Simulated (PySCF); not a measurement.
## Predicted spectroscopic data

Computed data (PySCF 2.14.0 with density-fitted response routines): structure optimised with GFN2-xTB, shielding tensors at PBE0/pcSseg-1 (GIAO). One averaged value for each set of equivalent atoms, relativity neglected, one conformer, no solvent.

δ = σ(ref) − σ, references computed at the same level: TMS for $^{1}$H and $^{13}$C. Splittings of carbon signals by F and P are missing where no couplings were computed. Where no couplings were computed, multiplicities follow the n + 1 count of equivalent neighbours, and m marks all less simple cases (inequivalent or close neighbours, rings, F or P nearby). Shifts are as computed. Against solution values, carbons near 30 ppm lie about +3 ppm off and those near 130 ppm about +5 ppm. Of 1211 compounds with measured shifts, 218 miss one by over three times the rms of a fit or turn the order of signals round; such compounds aren't used in these exercises.

Compound 1 (C₇H₈O₂Si). $^{1}$H NMR (500 MHz, computed): δ 7.23 (m, 1H), 7.01 (m, 1H), 6.59 (s, 1H), 6.38 (m, 1H), 4.18 (m, 2H), 2.31 (m, 2H). $^{13}$C{$^{1}$H} NMR (computed): δ 241.2 (C), 198.2 (C), 180.3 (C), 146.8 (CH), 142.8 (CH2), 139.9 (CH), 12.8 (CH2). Structure: SMILES C=CC(=O)C1=CC(=O)[SiH2]C1.

Compound 2 (C₅H₅FNOP). $^{1}$H NMR (500 MHz, computed): δ 8.67 (m, 1H), 8.02 (m, 1H), 4.19 (s, 3H). $^{13}$C{$^{1}$H} NMR (computed): δ 194.5 (C), 162.8 (C), 151.7 (CH), 142.5 (CH), 55.5 (CH3). Structure: SMILES COc1nccpc1F.

Time and hardware: of two timed runs behind this (PBE0/pcSseg-1 NMR shielding; inputs of 14 to 18 atoms), the shorter took 33 s of wall time and the longer 87 s, on one thread of Arm Neoverse V1 or Intel Xeon at 2.7 GHz. The hosts were shared with other jobs, which can slow a run.
